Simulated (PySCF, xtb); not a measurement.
B(H)3(HNMe2) (C₂H₁₀BN), SMILES B.CNC (of its parts, which are bonded in the computed structure), neutral, multiplicity 1.

xtb with GFN2-xTB at its own geometry gives an orbital gap of 9.46 eV and a dipole moment of 5.77 D.

Geometry: PBE-D3(BJ)/def2-SVP. The isomer is the one that the SMILES or the coordinates give; other isomers of the formula were not compared.

### Question
What does PBE0/def2-TZVP run with PySCF give? (Estimate from the structure and the level; the computed values follow.)

### Answer
gap 8.08 eV (levels -7.66 and 0.42 eV), dipole 5.22 D.
